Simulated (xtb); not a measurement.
xtb input (GFN2-xTB):

```bash
xtb mol.xyz --gfn 2 --sp --chrg 1 --uhf 1
```
mol.xyz:
```
3

Ge     0.00000000     0.00000000     0.00000000
O      0.00000000     0.00000000     1.62404751
O     -0.00000000    -0.00000000    -1.62404751
```

Output:

```
           -------------------------------------------------
          |                Calculation Setup                |
           -------------------------------------------------

           -------------------------------------------------
          |                 G F N 2 - x T B                 |
           -------------------------------------------------

        Reference                      10.1021/acs.jctc.8b01176
      * Hamiltonian:
        H0-scaling (s, p, d)           1.850000    2.230000    2.230000
        zeta-weighting                 0.500000
      * Dispersion:
        s8                             2.700000
        a1                             0.520000
        a2                             5.000000
        s9                             5.000000
      * Repulsion:
        kExp                           1.500000    1.000000
        rExp                           1.000000
      * Coulomb:
        alpha                          2.000000
        third order                    shell-resolved
        anisotropic                    true
        a3                             3.000000
        a5                             4.000000
        cn-shift                       1.200000
        cn-exp                         4.000000
        max-rad                        5.000000

          ...................................................
          :                      SETUP                      :
          :.................................................:
          :  # basis functions                  18          :
          :  # atomic orbitals                  17          :
          :  # shells                            7          :
          :  # electrons                        15          :
          :  max. iterations                   250          :
          :  Hamiltonian                  GFN2-xTB          :
          :  restarted?                      false          :
          :  GBSA solvation                  false          :
          :  PC potential                    false          :
          :  electronic temp.          300.0000000     K    :
          :  accuracy                    1.0000000          :
          :  -> integral cutoff          0.2500000E+02      :
          :  -> integral neglect         0.1000000E-07      :
          :  -> SCF convergence          0.1000000E-05 Eh   :
          :  -> wf. convergence          0.1000000E-03 e    :
          :  Broyden damping             0.4000000          :
          :  net charge                          1          :
          :  unpaired electrons                  1          :
          ...................................................

 iter      E             dE          RMSdq      gap      omega  full diag
   1     -6.2397568 -0.623976E+01  0.831E+01    4.07       0.0  T
   2     -6.9997652 -0.760008E+00  0.348E+01   12.85       1.0  T
   3     -9.3444078 -0.234464E+01  0.226E+01    4.52       1.0  T
   4     -9.2160997  0.128308E+00  0.185E+01    4.40       1.0  T
   5     -9.3813622 -0.165263E+00  0.259E+00    4.81       1.0  T
   6     -9.3898619 -0.849970E-02  0.207E+00    4.75       1.0  T
   7     -9.3955177 -0.565576E-02  0.967E-01    4.68       1.0  T
   8     -9.3977592 -0.224152E-02  0.977E-02    4.61       1.0  T
   9     -9.3977983 -0.390494E-04  0.410E-02    4.62       1.4  T
  10     -9.3978020 -0.372418E-05  0.241E-02    4.62       2.4  T
  11     -9.3978041 -0.214985E-05  0.111E-02    4.62       5.2  T
  12     -9.3978042 -0.307222E-07  0.570E-03    4.62      10.1  T
  13     -9.3978043 -0.844556E-07  0.198E-04    4.62     291.8  T
  14     -9.3978043 -0.323155E-10  0.622E-05    4.62     927.6  T

   *** convergence criteria satisfied after 14 iterations ***

         #    Occupation            Energy/Eh            Energy/eV
      -------------------------------------------------------------
         1        2.0000           -1.0989632             -29.9043
         2        2.0000           -1.0114251             -27.5223
         3        2.0000           -0.9644091             -26.2429
         4        2.0000           -0.8615858             -23.4449
         5        1.9995           -0.8589905             -23.3743
         6        1.9995           -0.8589905             -23.3743
         7        1.5005           -0.8517623             -23.1776
         8        1.5005           -0.8517623             -23.1776 (HOMO)
         9                         -0.6820279             -18.5589 (LUMO)
        10                         -0.5517715             -15.0145
        11                         -0.5517715             -15.0145
        12                         -0.4265314             -11.6065
        13                         -0.4265314             -11.6065
       ...                                ...                  ...
        17                          0.2871035               7.8125
      -------------------------------------------------------------
                  HL-Gap            0.1697344 Eh            4.6187 eV
             Fermi-level           -0.8093277 Eh          -22.0229 eV

 SCC (total)                   0 d,  0 h,  0 min,  0.002 sec
 SCC setup                      ...        0 min,  0.000 sec (  3.517%)
 Dispersion                     ...        0 min,  0.000 sec (  1.418%)
 classical contributions        ...        0 min,  0.000 sec (  0.826%)
 integral evaluation            ...        0 min,  0.000 sec ( 13.474%)
 iterations                     ...        0 min,  0.001 sec ( 62.345%)
 molecular gradient             ...        0 min,  0.000 sec ( 15.678%)
 printout                       ...        0 min,  0.000 sec (  2.406%)

         :::::::::::::::::::::::::::::::::::::::::::::::::::::
         ::                     SUMMARY                     ::
         :::::::::::::::::::::::::::::::::::::::::::::::::::::
         :: total energy              -9.372598882021 Eh    ::
         :: gradient norm              0.018796067256 Eh/a0 ::
         :: HOMO-LUMO gap              4.618707680971 eV    ::
         ::.................................................::
         :: SCC energy                -9.397804271364 Eh    ::
         :: -> isotropic ES            0.128562672399 Eh    ::
         :: -> anisotropic ES         -0.004084969686 Eh    ::
         :: -> anisotropic XC         -0.003716657630 Eh    ::
         :: -> dispersion             -0.000886020774 Eh    ::
         :: repulsion energy           0.025205389343 Eh    ::
         :: add. restraining           0.000000000000 Eh    ::
         :: total charge               1.000000000000 e     ::
         :::::::::::::::::::::::::::::::::::::::::::::::::::::

           -------------------------------------------------
          |                Property Printout                |
           -------------------------------------------------

    * Orbital Energies and Occupations

         #    Occupation            Energy/Eh            Energy/eV
      -------------------------------------------------------------
         1        2.0000           -1.0989632             -29.9043
         2        2.0000           -1.0114251             -27.5223
         3        2.0000           -0.9644091             -26.2429
         4        2.0000           -0.8615858             -23.4449
         5        1.9995           -0.8589905             -23.3743
         6        1.9995           -0.8589905             -23.3743
         7        1.5005           -0.8517623             -23.1776
         8        1.5005           -0.8517623             -23.1776 (HOMO)
         9                         -0.6820279             -18.5589 (LUMO)
        10                         -0.5517715             -15.0145
        11                         -0.5517715             -15.0145
Note: The following floating-point exceptions are signalling: IEEE_DENORMAL
normal termination of xtb
        12                         -0.4265314             -11.6065
        13                         -0.4265314             -11.6065
        14                         -0.2348911              -6.3917
        15                         -0.2348911              -6.3917
        16                          0.1401343               3.8132
        17                          0.2871035               7.8125
      -------------------------------------------------------------
                  HL-Gap            0.1697344 Eh            4.6187 eV
             Fermi-level           -0.8093277 Eh          -22.0229 eV

     #   Z          covCN         q      C6AA      α(0)
     1  32 Ge       1.569     0.623   241.507    32.555
     2   8 O        0.784     0.188    12.834     4.802
     3   8 O        0.784     0.188    12.834     4.802

 Mol. C6AA /au·bohr⁶  :        496.409580
 Mol. C8AA /au·bohr⁸  :      32055.670973
 Mol. α(0) /au        :         42.158734

Wiberg/Mayer (AO) data.
largest (>0.10) Wiberg bond orders for each atom

 ---------------------------------------------------------------------------
     #   Z sym  total        # sym  WBO       # sym  WBO       # sym  WBO
 ---------------------------------------------------------------------------
     1  32 Ge   3.561 --     2 O    1.780     3 O    1.780
     2   8 O    2.291 --     1 Ge   1.780     3 O    0.510
     3   8 O    2.291 --     1 Ge   1.780     2 O    0.510
 ---------------------------------------------------------------------------

Topologies differ in total number of bonds
Writing topology from bond orders to xtbtopo.mol

molecular dipole:
                 x           y           z       tot (Debye)
 q only:        0.000       0.000      -0.000
   full:       -0.000      -0.000      -0.000       0.000
molecular quadrupole (traceless):
                xx          xy          yy          xz          yz          zz
 q only:       -1.773       0.000      -1.773       0.000       0.000       3.547
  q+dip:       -0.976       0.000      -0.976       0.000      -0.000       1.952
   full:        1.937       0.000       1.937       0.000      -0.000      -3.875

           -------------------------------------------------
          | TOTAL ENERGY               -9.372598882021 Eh   |
          | GRADIENT NORM               0.018796067256 Eh/α |
          | HOMO-LUMO GAP               4.618707680971 eV   |
           -------------------------------------------------

------------------------------------------------------------------------
------------------------------------------------------------------------
 total:
 SCF:
```
